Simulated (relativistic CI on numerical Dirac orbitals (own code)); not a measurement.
Calculated levels, Rf XVI

Computed by Dirac-Coulomb-Breit CI, orbitals from a KLI potential per configuration, model QED, unscaled Slater integrals (own radial code, finite nucleus).

Configurations in the expansion (outside the closed core [Xe] 4f14): 5d¹⁰5f⁸6s²6p, 5d¹⁰5f⁹6s², 5d¹⁰5f⁸6s²6d, 5d¹⁰5f¹⁰6p, 5d¹⁰5f¹⁰6s, 5d¹⁰5f⁸6s²7s, 5d¹⁰5f⁹6s7s, 5d¹⁰5f⁸6s²7p, 5d⁹5f¹⁰6s². The list is cut by size and lacks configurations that can hold low levels.

```
No.  Configuration  Term     J  E (cm⁻¹)   %  Next component (%)  Landé g
  1      5f⁸(7F)6p   ⁸D°  11/2       0.0  24              24 ⁶F°    1.448
  2      5f⁸(7F)6p   ⁶G°  13/2    8370.3  37              18 ⁴H°    1.343
  3      5f⁸(5D)6p   ⁶D°   7/2    8519.1  17              13 ⁸F°    1.445
  4      5f⁸(7F)6p   ⁸F°   9/2   11798.7  25              15 ⁸G°    1.437
  5      5f⁸(5D)6p   ⁴F°   9/2   15444.4  24              19 ⁶F°    1.355
  6      5f⁸(7F)6p   ⁸G°   5/2   19162.9  26              16 ⁸F°    1.377
  7      5f⁸(7F)6p   ⁸G°   3/2   19327.0  20              16 ⁶F°    1.370
  8      5f⁸(7F)6p   ⁶G°  11/2   23852.1  20              15 ⁸G°    1.261
  9      5f⁸(7F)6p   ⁸G°   1/2   25467.7  41              35 ⁶F°   -0.552
 10      5f⁸(5D)6p   ⁴D°   5/2   26382.4  17              15 ⁶D°    1.406
 11      5f⁸(7F)6p   ⁸G°   7/2   27461.1  23              19 ⁶F°    1.253
 12      5f⁸(7F)6p   ⁶F°   3/2   32714.3  23              20 ⁸G°    1.272
 13      5f⁸(7F)6p   ⁸D°  11/2   34260.4  16              16 ⁶F°    1.233
 14      5f⁸(7F)6p   ⁶D°   1/2   34551.7  39              27 ⁸F°    2.914
 15      5f⁸(3K)6p   ⁴L°  13/2   34974.2  14              12 ⁴K°    1.058
 16      5f⁸(7F)6p   ⁸F°   7/2   36420.7  23              21 ⁶D°    1.481
 17      5f⁸(3H)6p   ⁴I°   9/2   41052.7  13              13 ⁴H°    1.032
 18   5d¹⁰5f⁸6s²6p   ⁴I°  15/2   43958.9  15              15 ⁴K°    1.077
 19      5f⁸(5D)6p   ⁶P°   7/2   44272.5  14              13 ⁶H°    1.115
 20      5f⁸(5L)6p   ⁶K°  19/2   44664.5  23              22 ⁴L°    1.140
 21      5f⁸(5L)6p   ⁴M°  21/2   45446.9  37              17 ⁶L°    1.115
 22      5f⁸(5H)6p   ⁶I°  11/2   46685.3  14              14 ⁴I°    1.053
 23      5f⁸(3I)6p   ⁴H°  13/2   47244.3  16              14 ⁴I°    1.142
 24      5f⁸(5L)6p   ⁶L°  17/2   47400.6  18              14 ⁶K°    1.095
 25      5f⁸(7F)6p   ⁸F°   3/2   47847.9  20              16 ⁶D°    1.572
 26      5f⁸(5D)6p   ⁴F°   9/2   48680.9  19              13 ⁴G°    1.224
 27      5f⁸(5G)6p   ⁶G°   9/2   49638.7  16              15 ⁶F°    1.212
 28      5f⁸(5G)6p   ⁶H°   5/2   50229.3  29              26 ⁴G°    0.711
 29      5f⁸(3G)6p   ⁴H°   7/2   50804.7  19              14 ⁴G°    0.936
 30   5d¹⁰5f⁸6s²6p   ⁴I°  13/2   52235.0  12              12 ⁶I°    1.026
 31   5d¹⁰5f⁸6s²6p   ⁴G°   5/2   53572.1  13              13 ⁶H°    1.015
 32      5f⁸(5H)6p   ⁴I°  15/2   53861.7  25              14 ⁶H°    1.143
 33      5f⁸(3H)6p   ⁴H°  11/2   54911.8  13              13 ⁴K°    1.075
 34      5f⁸(5D)6p   ⁶D°   5/2   56652.9  25              21 ⁶F°    1.393
 35      5f⁸(5F)6p   ⁴G°  11/2   56751.5  17              13 ⁴H°    1.162
 36      5f⁸(5F)6p   ⁶F°   7/2   56849.6  20              18 ⁶G°    1.239
 37      5f⁸(5L)6p   ⁴L°  19/2   57178.0  28              15 ⁴M°    1.112
 38   5d¹⁰5f⁸6s²6p   ⁴G°   9/2   57630.1  15              14 ⁶F°    1.237
 39      5f⁸(5I)6p   ⁴K°  17/2   58244.1  25              17 ⁶K°    1.131
 40      5f⁸(5H)6p   ⁴G°   5/2   58279.3  18              17 ⁴F°    0.945
 41   5d¹⁰5f⁸6s²6p   ⁴K°  15/2   58760.4  17              13 ⁴I°    1.076
 42      5f⁸(5P)6p   ⁶D°   3/2   58835.8  24              23 ⁶P°    1.715
 43   5d¹⁰5f⁸6s²6p   ⁴H°  13/2   59202.0  19              16 ⁶G°    1.089
 44      5f⁸(3H)6p   ⁴H°  11/2   59964.5  18              13 ⁴G°    1.118
 45      5f⁸(1S)6p   ²P°   1/2   60298.6  39              23 ⁴D°    0.315
 46      5f⁸(5G)6p   ⁴F°   3/2   61376.7  38              27 ⁶G°    0.550
 47      5f⁸(3G)6p   ⁴F°   9/2   63022.8  14              13 ⁴H°    1.165
 48      5f⁸(3K)6p   ⁴I°  15/2   64001.9  24              15 ²K°    1.112
 49      5f⁸(3H)6p   ⁴I°   9/2   64479.9  27              15 ⁴H°    0.892
 50      5f⁸(3K)6p   ⁴I°  13/2   64899.2  19              17 ⁴H°    1.111
 51      5f⁸(3L)6p   ⁴K°  17/2   65475.8  19              14 ⁶M°    1.098
 52   5d¹⁰5f⁸6s²6p   ⁴G°  11/2   65921.7  14              14 ⁴H°    1.139
 53      5f⁸(5D)6p   ⁴F°   9/2   66966.8  15              13 ⁶K°    1.050
 54      5f⁸(5H)6p   ⁶H°  13/2   67464.5  12              12 ⁴H°    1.118
 55      5f⁸(5F)6p   ⁶G°   3/2   67760.4  28              24 ⁴F°    0.767
 56      5f⁸(3L)6p   ²M°  19/2   68289.0  16              14 ⁴M°    1.076
 57      5f⁸(5D)6p   ⁶D°   5/2   68675.8  25              14 ⁶P°    1.590
 58      5f⁸(5I)6p   ⁴H°   7/2   68994.5  17              13 ⁶H°    1.002
 59   5d¹⁰5f⁸6s²6p   ⁴G°   9/2   70042.4  13              10 ⁴F°    1.053
 60   5d¹⁰5f⁸6s²6p   ⁴G°  11/2   70061.9  14              13 ⁴K°    1.053
 61      5f⁸(5G)6p   ⁴H°  13/2   70230.2  15              15 ⁴I°    1.101
 62      5f⁸(5H)6p   ⁶I°   7/2   70374.4  21              17 ⁴G°    0.877
 63      5f⁸(3F)6p   ⁴G°   5/2   70620.3  17              16 ⁶G°    0.996
 64      5f⁸(3O)6p   ⁴Q°  21/2   70794.5  21              18 ²O°    1.012
 65      5f⁸(3K)6p   ⁴I°  15/2   71654.2  22              15 ²K°    1.116
 66      5f⁸(5K)6p   ⁴L°  17/2   71753.0  22              15 ²L°    1.080
 67      5f⁸(3P)6p   ⁴D°   1/2   71799.6  37              25 ⁶F°    0.728
 68      5f⁸(5D)6p   ⁴D°   7/2   71943.8  16              16 ⁴F°    1.207
 69      5f⁸(5I)6p   ⁶H°  15/2   72479.8  14              13 ⁴K°    1.111
 70      5f⁸(5F)6p   ⁴G°  11/2   72506.7  18              14 ²H°    1.091
```

Energies count from the lowest computed level; ° marks odd parity. Percentages are summed over parent terms; the parents shown are those of the largest component, closed shells are left out there.

The mean weight of the leading LS term, summed over parents, in these 70 levels is 21 %, and that of the leading jj configuration (from the same eigenvectors) 58 %, so jj coupling describes them better and the LS labels are nominal.

At this charge energies of transitions that change n are usually good to better than 1 %, and those within a shell (Δn = 0) to a few per cent. Terms inside the open d or f shell come out 10 to 20 % too wide with unscaled integrals. Levels and lines within the n = 5 or 6 shells can be off by up to 10 % or somewhat more, and those that change n by about 2 %, since core polarisation is missing.

LS names give the leading component of a level, which can be under half, so a name can repeat, a term be missing and a line seem to break the LS rules.

Cost: the calculation behind this needed 20 s (wall time) on one thread (processor not recorded).
